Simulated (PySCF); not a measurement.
Choosing a molecule for a target property.

Each SMILES stands for a single optimised conformer of the isolated species (atoms past krypton carry core potentials, spin–orbit coupling is left out); the electronic structure was computed with PySCF and density fitting.

The conformers computed, where there is a choice (atom-mapped SMILES and torsion angles):
- `[CH3:1][c:2]1[cH:3][cH:4][cH:5][c:6]([N+:7](=[O:8])[O-:9])[cH:10]1`: C5–C6–N7–O8 -176°
- `[SH:1][c:2]1[cH:3][cH:4][s:5][cH:6]1`: H–S1–C2–C3 60°
- `[CH3:1][C:2](=[O:3])[O:4][c:5]1[cH:6][cH:7][n:8][cH:9][cH:10]1`: C1–C2–O4–C5 177°, C2–O4–C5–C6 1°
- `[SiH3:1][CH2:2][c:3]1[cH:4][cH:5][o:6][cH:7]1`: Si1–C2–C3–C4 74°
- `[CH3:1][O:2][CH2:3][O:4][C@H:5]([F:6])[C:7]([F:8])([F:9])[F:10]`: C1–O2–C3–O4 -66°, O2–C3–O4–C5 -66°, C3–O4–C5–F6 -85°, O4–C5–C7–F8 -63°

Question: Wanted: static isotropic polarisability between 90 au and 93 au (CAM-B3LYP/def2-SVPD) and electronic spatial extent ⟨r²⟩ about the centre of nuclear charge below 1560 bohr² (CAM-B3LYP/def2-SVPD), at PBE0-D3(BJ)/def2-SVP geometries. Which candidate meets both?
A. `CC(=O)Oc1ccncc1`
B. `[SiH3]Cc1ccoc1`
C. `Cc1cccc([N+](=O)[O-])c1`
D. `N#CC(C#N)=C(C#N)C#N`
E. `Sc1ccsc1`

Answer: D. Computed values:
```csv
species,static isotropic polarisability,electronic spatial extent ⟨r²⟩ about the centre of nuclear charge
Sc1ccsc1,84.2 au,886 bohr²
[SiH3]Cc1ccoc1,86.9 au,1077 bohr²
N#CC(C#N)=C(C#N)C#N,92.1 au,1370 bohr²
CC(=O)Oc1ccncc1,93.8 au,1613 bohr²
Cc1cccc([N+](=O)[O-])c1,98.2 au,1511 bohr²
```

Question: Wanted: HOMO–LUMO gap above 7.4 eV (CAM-B3LYP/def2-SVPD) and smallest rotational constant above 1 GHz (PBE0-D3(BJ)/def2-SVP), at PBE0-D3(BJ)/def2-SVP geometries. Which candidate meets both?
A. `N#CC(C#N)=C(C#N)C#N`
B. `CC(=O)Oc1ccncc1`
C. `SC1=CSC=C1`
D. `CC#[N]->[Au][Br]`

Answer: C. Computed values:
```
            species  HOMO–LUMO gap  smallest rotational constant
N#CC(C#N)=C(C#N)C#N        6.77 eV                     0.737 GHz
   CC#[N]->[Au][Br]        7.99 eV                     0.537 GHz
         SC1=CSC=C1        8.32 eV                     1.243 GHz
    CC(=O)Oc1ccncc1        8.94 eV                     0.676 GHz
```

Question: Wanted: lowest singlet excitation above 5.7 eV (TDDFT CAM-B3LYP/def2-SVPD) and HOMO energy below -7.9 eV (CAM-B3LYP/def2-SVPD), at PBE0-D3(BJ)/def2-SVP geometries. Which candidate meets both?
A. `COCO[C@H](F)C(F)(F)F`
B. `N#CC(C#N)=C(C#N)C#N`
C. `Sc1ccsc1`
D. `c1(C[SiH3])cocc1`
E. `C[S][Pd+]1234(<-[PH3])<-[cH]5[cH]->1[cH]->2[cH-]->3[cH]->45`
F. `Cc1cccc([N+](=O)[O-])c1`

Answer: A. Computed values:
| species | lowest singlet excitation | HOMO energy |
| --- | --- | --- |
| C[S][Pd+]1234(<-[PH3])<-[cH]5[cH]->1[cH]->2[cH-]->3[cH]->45 | 2.24 eV | -6.88 eV |
| Cc1cccc([N+](=O)[O-])c1 | 4.07 eV | -8.99 eV |
| N#CC(C#N)=C(C#N)C#N | 4.52 eV | -10.92 eV |
| Sc1ccsc1 | 5.39 eV | -7.96 eV |
| c1(C[SiH3])cocc1 | 6.09 eV | -7.79 eV |
| COCO[C@H](F)C(F)(F)F | 8.13 eV | -10.19 eV |

Question: Wanted: dipole moment between 3.2 D and 7 D (CAM-B3LYP/def2-SVPD) and lowest triplet excitation (Tamm–Dancoff) above 3.9 eV (TDA CAM-B3LYP/def2-SVPD), at PBE0-D3(BJ)/def2-SVP geometries. Which candidate meets both?
A. `[SiH3]CC1=COC=C1`
B. `CC(=O)Oc1ccncc1`
C. `N#CC(C#N)=C(C#N)C#N`
D. `COCO[C@H](F)C(F)(F)F`
E. `CC#[N]->[Au][Br]`
F. `SC1=CSC=C1`

Answer: B. Computed values:
```
             species  dipole moment  lowest triplet excitation (Tamm–Dancoff)
 N#CC(C#N)=C(C#N)C#N         0.00 D                                   2.35 eV
    [SiH3]CC1=COC=C1         0.82 D                                   3.98 eV
          SC1=CSC=C1         1.27 D                                   3.73 eV
COCO[C@H](F)C(F)(F)F         2.96 D                                   7.93 eV
     CC(=O)Oc1ccncc1         3.48 D                                   4.22 eV
    CC#[N]->[Au][Br]        11.27 D                                   5.11 eV
```

Wall-clock times: PBE0-D3(BJ)/def2-SVP geometry optimisation (4 runs, 8 to 17 atoms), 28 s to 3.6 min each; TDDFT CAM-B3LYP/def2-SVPD (8 runs, 8 to 20 atoms), 66 s to 9.9 min each. They ran on one thread of Intel Xeon Platinum 8488C or Intel Xeon at 2.5 GHz (where recorded). The times give a sense of scale, and aren't a controlled comparison. Some hosts were shared with other jobs, which can slow a run.
